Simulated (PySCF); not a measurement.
PySCF job for C3H7BO2, SMILES COB(C)C=O, PBE/def2-TZVP. The structure is a stationary point at PBE0-D3(BJ)/def2-SVP. This is a generated structure with no PubChem entry under its InChIKey; it may be hypothetical. Other conformers were not sampled.

```python
import numpy as np
from pyscf import gto, scf, dft, lo
from pyscf.data import radii
from pyscf.prop.polarizability import rks as pol

mol = gto.M(
    atom='''
    C    -0.29958984    2.34659942   -0.00000000
    O    -0.77128844    1.02122786    0.00000000
    B     0.04982715   -0.04917535    0.00000000
    C     1.61334951    0.01665412    0.00000000
    C    -0.72936949   -1.45814277   -0.00000000
    O    -0.15134084   -2.52221576   -0.00000000
    H     0.31087419    2.55488387   -0.89354678
    H    -1.16597050    3.02201614    0.00000000
    H     0.31087419    2.55488387    0.89354678
    H     2.04370798   -0.99443731   -0.00000000
    H     1.99119894    0.56135815    0.88255597
    H     1.99119893    0.56135815   -0.88255598
    H    -1.85632634   -1.43694754    0.00000001
    ''',
    basis='def2-TZVP',
    charge=0,
    spin=0,
    symmetry=True,
    max_memory=1600,
    verbose=4,
)
mf = dft.RKS(mol, xc='pbe').density_fit(auxbasis='def2-universal-jkfit')
mf.grids.level = 3
mf.conv_tol = 1e-10
mf.max_cycle = 100
mf.kernel()
mf.analyze()

# [left out here: the lines that compute and print the populations, bond orders and multipoles]
```

Program output:

```
PySCF version 2.14.0

[INPUT] verbose = 4
[INPUT] num. atoms = 13
[INPUT] num. electrons = 46
[INPUT] charge = 0
[INPUT] spin (= nelec alpha-beta = 2S) = 0
[INPUT] symmetry True subgroup None
[INPUT] Mole.unit = angstrom
[INPUT] Symbol           X                Y                Z      unit          X                Y                Z       unit  Magmom
[INPUT]  1 C     -0.299589840000   2.346599420000   0.000000000000 AA   -0.566142747302   4.434430227863   0.000000000000 Bohr   0.0
[INPUT]  2 O     -0.771288440000   1.021227860000   0.000000000000 AA   -1.457523914643   1.929840966176   0.000000000000 Bohr   0.0
[INPUT]  3 B      0.049827150000  -0.049175350000   0.000000000000 AA    0.094159667068  -0.092927943580   0.000000000000 Bohr   0.0
[INPUT]  4 C      1.613349510000   0.016654120000   0.000000000000 AA    3.048788717101   0.031471725646   0.000000000000 Bohr   0.0
[INPUT]  5 C     -0.729369490000  -1.458142770000   0.000000000000 AA   -1.378308579714  -2.755490485815   0.000000000000 Bohr   0.0
[INPUT]  6 O     -0.151340840000  -2.522215760000   0.000000000000 AA   -0.285992739062  -4.766297013462   0.000000000000 Bohr   0.0
[INPUT]  7 H      0.310874190000   2.554883870000  -0.893546780000 AA    0.587467078296   4.828030794369  -1.688558693687 Bohr   0.0
[INPUT]  8 H     -1.165970500000   3.022016140000   0.000000000000 AA   -2.203364914322   5.710782848615   0.000000000000 Bohr   0.0
[INPUT]  9 H      0.310874190000   2.554883870000   0.893546780000 AA    0.587467078296   4.828030794369   1.688558693687 Bohr   0.0
[INPUT] 10 H      2.043707980000  -0.994437310000   0.000000000000 AA    3.862048360788  -1.879214163949   0.000000000000 Bohr   0.0
[INPUT] 11 H      1.991198940000   0.561358150000   0.882555970000 AA    3.762820656124   1.060813161293   1.667789072900 Bohr   0.0
[INPUT] 12 H      1.991198930000   0.561358150000  -0.882555980000 AA    3.762820637227   1.060813161293  -1.667789091797 Bohr   0.0
[INPUT] 13 H     -1.856326340000  -1.436947540000   0.000000010000 AA   -3.507948380416  -2.715437305967   0.000000018897 Bohr   0.0

nuclear repulsion = 214.915995856835
point group symmetry = Cs
symmetry origin: [-8.21620057e-10 -3.86164530e-17 -1.42767418e-18]
symmetry axis x: [ 1.00000000e+00 -1.03585914e-09 -7.75093290e-10]
symmetry axis y: [-1.03585914e-09 -1.00000000e+00  1.56407869e-10]
symmetry axis z: [7.7509329e-10 1.5640779e-10 1.0000000e+00]
num. orbitals of irrep A' = 153
num. orbitals of irrep A" = 75
number of shells = 94
number of NR pGTOs = 332
number of NR cGTOs = 228
basis = def2-TZVP
ecp = {}


******** <class 'pyscf.df.df_jk.DFSymAdaptedRKS'> ********
method = DFSymAdaptedRKS
initial guess = minao
damping factor = 0
level_shift factor = 0
DIIS = <class 'pyscf.scf.diis.CDIIS'>
diis_start_cycle = 1
diis_space = 8
diis_damp = 0
SCF conv_tol = 1e-10
SCF conv_tol_grad = None
SCF max_cycles = 100
direct_scf = False
XC library pyscf.dft.libxc version 7.1.2
    S. Lehtola, C. Steigemann, M. J. T. Oliveira, and M. A. L. Marques,  SoftwareX 7, 1–5 (2018)
XC functionals = pbe
    J. P. Perdew, K. Burke, and M. Ernzerhof,  Phys. Rev. Lett. 77, 3865 (1996)
    J. P. Perdew, K. Burke, and M. Ernzerhof,  Phys. Rev. Lett. 78, 1396 (1997)
    J. P. Perdew, K. Burke, and M. Ernzerhof,  Phys. Rev. Lett. 77, 3865 (1996)
    J. P. Perdew, K. Burke, and M. Ernzerhof,  Phys. Rev. Lett. 78, 1396 (1997)
radial grids:
    Treutler-Ahlrichs [JCP 102, 346 (1995); DOI:10.1063/1.469408] (M4) radial grids

becke partition: Becke, JCP 88, 2547 (1988); DOI:10.1063/1.454033
pruning grids: <function nwchem_prune>
grids dens level: 3
symmetrized grids: True
atomic radii adjust function: <function treutler_atomic_radii_adjust>
small_rho_cutoff = 0
Freeze 0 electrons in irreps []
    46 free electrons in irreps A' A"
Set gradient conv threshold to 1e-05
Initial guess from minao.
tot grids = 153224
init E= -293.985044210466
HOMO (A') = -0.302467909619562  LUMO (A") = -0.177465923214564  gap/eV = 3.40148
cycle= 1 E= -293.397664569332  delta_E= 0.587  |g|= 1.03  |ddm|= 2.67
HOMO (A') = -0.0312787330216224  LUMO (A") = 0.0040394683301917  gap/eV = 0.96106
cycle= 2 E= -292.274255127287  delta_E= 1.12  |g|= 2.51  |ddm|= 5.36
HOMO (A') = -0.188015383951786  LUMO (A") = -0.0924183276434724  gap/eV = 2.60133
cycle= 3 E= -293.565822832236  delta_E= -1.29  |g|= 0.432  |ddm|= 4.89
HOMO (A') = -0.19083100419644  LUMO (A") = -0.112002588996925  gap/eV = 2.14503
cycle= 4 E= -293.600734599359  delta_E= -0.0349  |g|= 0.201  |ddm|= 0.413
HOMO (A') = -0.199681049195569  LUMO (A") = -0.113220503650865  gap/eV = 2.35271
cycle= 5 E= -293.606001830871  delta_E= -0.00527  |g|= 0.112  |ddm|= 0.166
HOMO (A') = -0.192742722090646  LUMO (A") = -0.108780472345942  gap/eV = 2.28473
cycle= 6 E= -293.608422891905  delta_E= -0.00242  |g|= 0.0176  |ddm|= 0.0818
HOMO (A') = -0.192445593652593  LUMO (A") = -0.108455524421984  gap/eV = 2.28549
cycle= 7 E= -293.608495151304  delta_E= -7.23e-05  |g|= 0.00362  |ddm|= 0.0143
[...]
pop of  2 B 4px           0.00145
pop of  2 B 4py           0.00233
pop of  2 B 4pz           0.00015
pop of  2 B 3dxy          0.00177
pop of  2 B 3dyz          0.00137
pop of  2 B 3dz^2         0.00094
pop of  2 B 3dxz          0.00094
pop of  2 B 3dx2-y2       0.00192
pop of  2 B 4dxy          0.00090
pop of  2 B 4dyz          0.00013
pop of  2 B 4dz^2         0.00024
pop of  2 B 4dxz          0.00026
pop of  2 B 4dx2-y2       0.00109
pop of  2 B 4f-3          0.00018
pop of  2 B 4f-2          0.00007
pop of  2 B 4f-1          0.00053
pop of  2 B 4f+0          0.00030
pop of  2 B 4f+1          0.00042
pop of  2 B 4f+2          0.00004
pop of  2 B 4f+3          0.00083
pop of  3 C 1s            1.99984
pop of  3 C 2s            1.03270
pop of  3 C 3s            0.00193
pop of  3 C 4s            0.00121
pop of  3 C 5s            0.00005
pop of  3 C 2px           1.19865
pop of  3 C 2py           1.13568
pop of  3 C 2pz           1.10587
pop of  3 C 3px           0.00177
pop of  3 C 3py           0.00196
pop of  3 C 3pz           0.00167
pop of  3 C 4px           0.00061
pop of  3 C 4py           0.00072
pop of  3 C 4pz           0.00008
pop of  3 C 3dxy          0.00047
pop of  3 C 3dyz          0.00096
pop of  3 C 3dz^2         0.00061
pop of  3 C 3dxz          0.00004
pop of  3 C 3dx2-y2       0.00066
pop of  3 C 4dxy          0.00043
pop of  3 C 4dyz          0.00010
pop of  3 C 4dz^2         0.00013
pop of  3 C 4dxz          0.00023
pop of  3 C 4dx2-y2       0.00020
pop of  3 C 4f-3          0.00005
pop of  3 C 4f-2          0.00001
pop of  3 C 4f-1          0.00091
pop of  3 C 4f+0          0.00001
pop of  3 C 4f+1          0.00034
pop of  3 C 4f+2          0.00001
pop of  3 C 4f+3          0.00076
pop of  4 C 1s            1.99985
pop of  4 C 2s            1.02469
pop of  4 C 3s            0.00736
pop of  4 C 4s            0.00116
pop of  4 C 5s            0.00019
pop of  4 C 2px           1.06955
pop of  4 C 2py           0.96986
pop of  4 C 2pz           0.72271
pop of  4 C 3px           0.00628
pop of  4 C 3py           0.01429
pop of  4 C 3pz           0.00082
pop of  4 C 4px           0.00098
pop of  4 C 4py           0.00123
pop of  4 C 4pz           0.00007
pop of  4 C 3dxy          0.00332
pop of  4 C 3dyz          0.00120
pop of  4 C 3dz^2         0.00132
pop of  4 C 3dxz          0.00072
pop of  4 C 3dx2-y2       0.00305
pop of  4 C 4dxy          0.00047
pop of  4 C 4dyz          0.00022
pop of  4 C 4dz^2         0.00008
pop of  4 C 4dxz          0.00005
pop of  4 C 4dx2-y2       0.00078
pop of  4 C 4f-3          0.00022
pop of  4 C 4f-2          0.00005
pop of  4 C 4f-1          0.00047
pop of  4 C 4f+0          0.00029
pop of  4 C 4f+1          0.00054
pop of  4 C 4f+2          0.00005
pop of  4 C 4f+3          0.00152
pop of  5 O 1s            1.99993
pop of  5 O 2s            1.68658
pop of  5 O 3s            0.00864
pop of  5 O 4s            0.00044
pop of  5 O 5s            0.00005
pop of  5 O 2px           1.77726
pop of  5 O 2py           1.58800
pop of  5 O 2pz           1.25456
pop of  5 O 3px           0.00759
pop of  5 O 3py           0.00286
pop of  5 O 3pz           0.00097
pop of  5 O 4px           0.00011
pop of  5 O 4py           0.00019
pop of  5 O 4pz           0.00000
pop of  5 O 3dxy          0.00517
pop of  5 O 3dyz          0.00219
pop of  5 O 3dz^2         0.00221
pop of  5 O 3dxz          0.00060
pop of  5 O 3dx2-y2       0.00331
pop of  5 O 4dxy          0.00033
pop of  5 O 4dyz          0.00004
pop of  5 O 4dz^2         0.00017
pop of  5 O 4dxz          0.00001
pop of  5 O 4dx2-y2       0.00017
pop of  5 O 4f-3          0.00014
pop of  5 O 4f-2          0.00007
pop of  5 O 4f-1          0.00018
pop of  5 O 4f+0          0.00003
pop of  5 O 4f+1          0.00005
pop of  5 O 4f+2          0.00003
pop of  5 O 4f+3          0.00053
pop of  6 H 1s            0.87583
pop of  6 H 2s            0.00431
pop of  6 H 3s            0.00272
pop of  6 H 2px           0.00027
pop of  6 H 2py           0.00018
pop of  6 H 2pz           0.00054
pop of  7 H 1s            0.85974
pop of  7 H 2s            0.00501
pop of  7 H 3s            0.00281
pop of  7 H 2px           0.00048
pop of  7 H 2py           0.00029
pop of  7 H 2pz           0.00007
pop of  8 H 1s            0.87583
pop of  8 H 2s            0.00431
pop of  8 H 3s            0.00272
pop of  8 H 2px           0.00027
pop of  8 H 2py           0.00018
pop of  8 H 2pz           0.00054
pop of  9 H 1s            0.84800
pop of  9 H 2s            0.00493
pop of  9 H 3s            0.00274
pop of  9 H 2px           0.00018
pop of  9 H 2py           0.00049
pop of  9 H 2pz           0.00002
pop of  10 H 1s           0.85864
pop of  10 H 2s           0.00343
pop of  10 H 3s           0.00227
pop of  10 H 2px          0.00022
pop of  10 H 2py          0.00014
pop of  10 H 2pz          0.00036
pop of  11 H 1s           0.85864
pop of  11 H 2s           0.00343
pop of  11 H 3s           0.00227
pop of  11 H 2px          0.00022
pop of  11 H 2py          0.00014
pop of  11 H 2pz          0.00036
pop of  12 H 1s           0.93056
pop of  12 H 2s           0.00685
pop of  12 H 3s           0.00320
pop of  12 H 2px          0.00096
pop of  12 H 2py          0.00029
pop of  12 H 2pz          0.00002
 [note: PySCF takes these on meta-Lowdin orbitals]
 ** Mulliken atomic charges  **
charge of    0C =     -0.13720
charge of    1O =     -0.29684
charge of    2B =      0.26305
charge of    3C =     -0.48866
charge of    4C =      0.16658
charge of    5O =     -0.34241
charge of    6H =      0.11613
charge of    7H =      0.13160
charge of    8H =      0.11613
charge of    9H =      0.14363
charge of   10H =      0.13493
charge of   11H =      0.13493
charge of   12H =      0.05812
Dipole moment(X, Y, Z, Debye):  0.31061,  3.73361, -0.00000
Mulliken charges [-0.2134 -0.1839  0.1216 -0.4504  0.0833 -0.2221  0.1242  0.1434  0.1242
  0.1583  0.1291  0.1291  0.0566] spin [0. 0. 0. 0. 0. 0. 0. 0. 0. 0. 0. 0. 0.]
lowdin charges [-0.3103  0.3994 -0.6996 -0.2615 -0.2197  0.1594  0.1183  0.117   0.1183
  0.1558  0.1548  0.1548  0.1133] spin [0. 0. 0. 0. 0. 0. 0. 0. 0. 0. 0. 0. 0.]
meta_lowdin charges [-0.1372 -0.2968  0.2631 -0.4887  0.1666 -0.3424  0.1161  0.1316  0.1161
  0.1436  0.1349  0.1349  0.0581] spin [0. 0. 0. 0. 0. 0. 0. 0. 0. 0. 0. 0. 0.]
IAO charges [-0.2196 -0.3153  0.3349 -0.6101  0.1224 -0.3482  0.1438  0.163   0.1438
  0.1745  0.1636  0.1636  0.0837] spin [0. 0. 0. 0. 0. 0. 0. 0. 0. 0. 0. 0. 0.]
bond order C1-O2: Mayer 0.935, Wiberg (Lowdin) 1.404
bond order C1-B3: Mayer 0.036, Wiberg (Lowdin) 0.268
bond order O2-B3: Mayer 1.415, Wiberg (Lowdin) 1.891
bond order O2-C4: Mayer -0.018, Wiberg (Lowdin) 0.106
bond order B3-C4: Mayer 1.071, Wiberg (Lowdin) 1.325
bond order O2-C5: Mayer -0.010, Wiberg (Lowdin) 0.136
bond order B3-C5: Mayer 0.949, Wiberg (Lowdin) 1.118
bond order C4-C5: Mayer -0.035, Wiberg (Lowdin) 0.116
bond order B3-O6: Mayer 0.053, Wiberg (Lowdin) 0.260
bond order C5-O6: Mayer 2.031, Wiberg (Lowdin) 2.727
bond order C1-H7: Mayer 0.962, Wiberg (Lowdin) 0.921
bond order C1-H8: Mayer 0.968, Wiberg (Lowdin) 0.933
bond order C1-H9: Mayer 0.962, Wiberg (Lowdin) 0.921
bond order B3-H10: Mayer 0.018, Wiberg (Lowdin) 0.124
bond order C4-H10: Mayer 0.942, Wiberg (Lowdin) 0.850
bond order B3-H11: Mayer 0.025, Wiberg (Lowdin) 0.132
bond order C4-H11: Mayer 0.935, Wiberg (Lowdin) 0.845
bond order B3-H12: Mayer 0.025, Wiberg (Lowdin) 0.132
bond order C4-H12: Mayer 0.935, Wiberg (Lowdin) 0.845
bond order B3-H13: Mayer 0.024, Wiberg (Lowdin) 0.105
bond order C5-H13: Mayer 0.861, Wiberg (Lowdin) 0.849
dipole / D [ 0.3106  3.7336 -0.    ] traceless quadrupole (Buckingham) / D A [[ 0.6791  1.3803 -0.    ]
 [ 1.3803 -4.1745 -0.    ]
 [-0.     -0.      3.4954]]
ESP charges [-0.1679 -0.4048  0.629  -0.7057  0.2144 -0.3789  0.1045  0.1346  0.1045
  0.1513  0.1681  0.1681 -0.0171]
Isotropic polarizability 59.1010542934
Polarizability anisotropy 26.9967795929
```

The run converged.
